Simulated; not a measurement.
Computed with an electronic-structure code on PBE0-D4/def2-TZVP structures; ΔE is electronic, products minus reactants. CCSD(T)/CBS adds triple-zeta CCSD(T) − MP2 to the extrapolated MP2 energy (def2 sets, frozen cores). This one scheme is used for every species. Functionals use def2-TZVPP. B3LYP here is the variant with VWN-RPA as its local correlation; programs differ in this. For Se outer-core shells are correlated without core-valence functions, which leaves a few kJ/mol of doubt a bond. Scalar relativity is left out up to krypton. One conformer a species, not always the lowest.

Reaction (ligand exchange at the Si–O bond): `N[SiH2]OC=O` + `[SiH3][SeH]` → `N[SiH2][Se][SiH3]` + `O=CO`

```tsv
level	ΔE (kJ/mol)	difference from CCSD(T)/CBS
PBE-D4	6.0	-15.6
r2SCAN-D4	17.9	-3.7
PBE0-D4	9.6	-12.0
B3LYP-D4	22.6	1.0
ωB97X-V	24.6	3.0
ωB97M-V	23.4	1.8
B2PLYP	28.1	6.5
PBE	10.3	-11.3
r2SCAN	19.0	-2.6
PBE0	13.7	-7.9
B3LYP	29.8	8.2
HF/def2-TZVPP	42.2	20.6
MP2/def2-TZVPP	20.6	-1.0
SCS-MP2/def2-TZVPP	27.4	5.8
CCSD/def2-TZVPP	29.1	7.5
CCSD(T)/def2-TZVPP	25.8	4.2
HF/def2-QZVPP	44.0	22.4
MP2/def2-QZVPP	18.8	-2.8
SCS-MP2/def2-QZVPP	25.9	4.3
HF/CBS(def2)	44.3	22.7
MP2/CBS(def2)	16.4	-5.2
CCSD/CBS(def2)	25.0	3.4
CCSD(T)/CBS	21.6	0
```

Largest T1 diagnostic among the species: 0.016.

From PBE to PBE0 (25 % exact exchange), in def2-TZVPP and without D4, ΔE moves by +3.4 kJ/mol. The D4 term adds −7.2 kJ/mol with B3LYP and −4.1 kJ/mol with PBE0; it sums over pairs of atoms, weighted by their polarisabilities, and B3LYP, whose exchange is more repulsive, gets the larger term.

CCSD(T)/CBS has its own doubt, a few kJ/mol and more with outer-core shells, so smaller differences from it don't rank the levels.

Wall times of runs on species here (5 to 11 atoms): PBE-D4/def2-TZVPP single point (4 runs), 1.1 to 2.7 s each on 2 to 4 threads; wB97X-V/def2-TZVPP single point (4 runs), 3.1 to 9 s each on 2 to 4 threads; MP2/def2-QZVPP single point (3 runs), 7.5 to 28 s each on 2 to 4 threads; CCSD(T)/def2-QZVPP single point, 8 min on 2 threads. They ran on various AMD EPYC, Arm Neoverse and Intel Xeon processors (where recorded). Some hosts were shared, so the times are rough. The program was a development build.
